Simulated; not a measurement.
Born–Oppenheimer molecular dynamics of CH5AlCl2 (9 atoms, charge 0, multiplicity 1). It starts at the highest image of a converged band. Of that band: Neighbouring images differ by up to 2.2 eV, so the band resolves the path poorly. A vibrational analysis at the climbing image gives one clearly imaginary mode, 1841i cm⁻¹: a first-order saddle point.

These are results of an electronic-structure code, RHF/def2-SVP, not measurements.

```
ensemble                      : NVE (velocity Verlet)
time step                     : 0.5 fs
steps asked                   : 200
starting velocities drawn for : 100 K
seed                          : 10022
```

Frames 0.5 fs apart, positions in Å, forces in eV/Å.

Velocities at 45 fs (Å/ps):

```
Al -1.45 -15.69 -19.63
C -0.33 4.69 20.50
H 27.19 17.42 -0.71
H -17.29 28.48 -3.61
H 1.57 4.65 50.42
Cl -1.34 3.13 2.32
Cl 1.63 3.45 2.60
H 17.40 43.67 17.27
H 3.60 38.50 44.86
```

```xyz
9
Properties=species:S:1:pos:R:3:forces:R:3 time_fs=45 energy_less_start_eV=-1.700 T=1982
Al -0.088 -0.810 -0.372 0.12 0.91 0.52
C 0.003 0.131 2.771 0.19 6.26 -1.51
H -1.001 0.529 2.729 -0.18 0.36 0.24
H 0.668 0.705 3.422 -0.33 0.09 -0.10
H 0.408 0.175 1.783 0.54 0.16 -0.55
Cl 1.789 0.221 -0.728 -0.96 -0.64 -0.12
Cl -1.908 0.278 -0.722 0.75 -0.51 -0.11
H -0.142 -2.147 0.462 0.06 0.11 -0.57
H -0.031 -0.780 3.066 -0.20 -6.74 2.19
9
Properties=species:S:1:pos:R:3:forces:R:3 time_fs=45.5 energy_less_start_eV=-1.651 T=1930
Al -0.088 -0.818 -0.382 0.15 1.20 0.46
C 0.003 0.134 2.781 0.25 6.34 -1.35
H -0.988 0.538 2.729 -0.57 0.44 0.24
H 0.659 0.719 3.420 -0.18 0.19 0.09
H 0.410 0.178 1.808 0.74 0.08 -1.06
Cl 1.788 0.223 -0.727 -0.99 -0.67 -0.13
Cl -1.907 0.280 -0.720 0.76 -0.54 -0.12
H -0.133 -2.125 0.470 0.04 -0.12 -0.47
H -0.030 -0.769 3.091 -0.22 -6.92 2.34
9
Properties=species:S:1:pos:R:3:forces:R:3 time_fs=46 energy_less_start_eV=-1.717 T=1998
Al -0.089 -0.825 -0.392 0.18 1.49 0.39
C 0.003 0.138 2.791 0.25 5.12 -0.79
H -0.976 0.548 2.729 -0.93 0.50 0.23
H 0.650 0.734 3.418 -0.01 0.29 0.29
H 0.413 0.180 1.830 0.91 -0.01 -1.48
Cl 1.787 0.225 -0.726 -1.01 -0.69 -0.14
Cl -1.906 0.282 -0.719 0.77 -0.57 -0.14
H -0.124 -2.103 0.477 0.02 -0.35 -0.36
H -0.029 -0.774 3.121 -0.19 -5.77 2.01
9
Properties=species:S:1:pos:R:3:forces:R:3 time_fs=46.5 energy_less_start_eV=-1.832 T=2119
Al -0.090 -0.833 -0.402 0.21 1.77 0.31
C 0.003 0.143 2.800 0.21 3.12 -0.02
H -0.966 0.560 2.730 -1.21 0.53 0.21
H 0.640 0.749 3.417 0.15 0.38 0.48
H 0.419 0.183 1.848 1.02 -0.11 -1.76
Cl 1.786 0.226 -0.725 -1.03 -0.71 -0.16
Cl -1.905 0.283 -0.718 0.79 -0.60 -0.16
H -0.115 -2.082 0.483 0.00 -0.58 -0.24
H -0.028 -0.793 3.157 -0.14 -3.80 1.34
9
Properties=species:S:1:pos:R:3:forces:R:3 time_fs=47 energy_less_start_eV=-1.912 T=2205
Al -0.091 -0.840 -0.411 0.23 2.04 0.24
C 0.003 0.149 2.810 0.17 1.07 0.69
H -0.959 0.573 2.732 -1.38 0.50 0.18
H 0.631 0.766 3.417 0.29 0.44 0.64
H 0.426 0.186 1.863 1.04 -0.21 -1.82
Cl 1.786 0.227 -0.724 -1.04 -0.73 -0.18
Cl -1.904 0.285 -0.717 0.80 -0.63 -0.18
H -0.106 -2.063 0.488 -0.02 -0.80 -0.12
H -0.028 -0.822 3.195 -0.09 -1.69 0.55
9
Properties=species:S:1:pos:R:3:forces:R:3 time_fs=47.5 energy_less_start_eV=-1.919 T=2214
Al -0.091 -0.847 -0.421 0.25 2.27 0.17
C 0.003 0.155 2.820 0.14 -0.57 1.14
H -0.956 0.586 2.734 -1.40 0.40 0.16
H 0.623 0.783 3.419 0.40 0.46 0.76
H 0.437 0.188 1.872 0.95 -0.30 -1.65
Cl 1.785 0.229 -0.723 -1.06 -0.75 -0.20
Cl -1.903 0.287 -0.715 0.81 -0.66 -0.20
H -0.097 -2.045 0.493 -0.03 -0.99 -0.01
H -0.028 -0.854 3.235 -0.05 0.13 -0.18
9
Properties=species:S:1:pos:R:3:forces:R:3 time_fs=48 energy_less_start_eV=-1.858 T=2148
Al -0.092 -0.854 -0.431 0.26 2.47 0.12
C 0.003 0.161 2.830 0.14 -1.67 1.31
H -0.955 0.601 2.736 -1.28 0.24 0.14
H 0.615 0.802 3.422 0.44 0.42 0.83
H 0.449 0.189 1.878 0.77 -0.38 -1.28
Cl 1.784 0.230 -0.722 -1.07 -0.76 -0.23
Cl -1.902 0.288 -0.714 0.81 -0.68 -0.21
H -0.088 -2.030 0.498 -0.04 -1.14 0.08
H -0.028 -0.886 3.275 -0.03 1.51 -0.76
9
Properties=species:S:1:pos:R:3:forces:R:3 time_fs=48.5 energy_less_start_eV=-1.753 T=2035
Al -0.092 -0.861 -0.440 0.27 2.62 0.10
C 0.003 0.167 2.840 0.14 -2.25 1.25
H -0.958 0.617 2.739 -1.03 0.03 0.13
H 0.609 0.821 3.428 0.43 0.32 0.82
H 0.464 0.189 1.881 0.51 -0.44 -0.78
Cl 1.782 0.231 -0.721 -1.08 -0.78 -0.25
Cl -1.901 0.289 -0.713 0.82 -0.71 -0.23
H -0.080 -2.018 0.504 -0.05 -1.25 0.14
H -0.028 -0.914 3.313 -0.01 2.47 -1.19
9
Properties=species:S:1:pos:R:3:forces:R:3 time_fs=49 energy_less_start_eV=-1.630 T=1900
Al -0.093 -0.868 -0.450 0.28 2.72 0.12
C 0.003 0.172 2.851 0.16 -2.45 1.06
H -0.963 0.632 2.742 -0.70 -0.21 0.13
H 0.604 0.842 3.435 0.36 0.15 0.75
H 0.479 0.188 1.882 0.21 -0.47 -0.23
Cl 1.781 0.232 -0.720 -1.09 -0.79 -0.27
Cl -1.900 0.291 -0.712 0.83 -0.74 -0.25
H -0.071 -2.008 0.509 -0.06 -1.31 0.17
H -0.028 -0.937 3.348 0.00 3.10 -1.48
9
Properties=species:S:1:pos:R:3:forces:R:3 time_fs=49.5 energy_less_start_eV=-1.510 T=1768
Al -0.094 -0.874 -0.460 0.28 2.76 0.17
C 0.003 0.177 2.862 0.19 -2.38 0.83
H -0.970 0.647 2.745 -0.33 -0.46 0.13
H 0.599 0.862 3.445 0.26 -0.05 0.64
H 0.496 0.186 1.883 -0.08 -0.48 0.32
Cl 1.780 0.234 -0.718 -1.09 -0.81 -0.30
Cl -1.898 0.292 -0.710 0.83 -0.76 -0.27
H -0.063 -2.002 0.515 -0.07 -1.31 0.16
H -0.028 -0.952 3.379 0.00 3.50 -1.68
9
Properties=species:S:1:pos:R:3:forces:R:3 time_fs=50 energy_less_start_eV=-1.408 T=1656
Al -0.094 -0.880 -0.469 0.29 2.76 0.26
C 0.003 0.181 2.873 0.23 -2.15 0.62
H -0.978 0.661 2.749 0.04 -0.70 0.14
H 0.595 0.883 3.455 0.12 -0.28 0.49
H 0.511 0.183 1.884 -0.35 -0.47 0.80
Cl 1.779 0.235 -0.717 -1.10 -0.82 -0.32
Cl -1.897 0.294 -0.709 0.84 -0.79 -0.28
H -0.054 -1.999 0.522 -0.08 -1.27 0.11
H -0.029 -0.959 3.406 0.00 3.72 -1.80
9
Properties=species:S:1:pos:R:3:forces:R:3 time_fs=50.5 energy_less_start_eV=-1.336 T=1578
Al -0.095 -0.886 -0.479 0.31 2.71 0.39
C 0.004 0.185 2.884 0.27 -1.82 0.45
H -0.986 0.673 2.753 0.37 -0.90 0.15
H 0.592 0.903 3.467 -0.01 -0.51 0.32
H 0.527 0.179 1.887 -0.59 -0.44 1.18
Cl 1.777 0.236 -0.716 -1.10 -0.83 -0.34
Cl -1.896 0.295 -0.708 0.84 -0.81 -0.30
H -0.046 -1.998 0.528 -0.09 -1.19 0.02
H -0.029 -0.957 3.429 0.00 3.80 -1.86
```

Of the whole run (100 fs, mean temperature of the second half 1882 K): The conserved energy stayed within 1.1 meV per atom of its start (net change -0.081 meV per atom), so the integration is sound. The kinetic energy rose, since the run started high on the potential surface and went downhill. It ends in pieces (AlCl2H + CH4), so much of that is their flight and rotation, not heat. A run of 0.1 ps of so small a system gives no equilibrium averages. The orbitals stay closed-shell, which can raise the energy where a bond breaks towards radicals; this wasn't checked here.

The run took 4.1 min on 1 thread of Arm Neoverse V2 (shared host), peak memory 0.17 GiB.
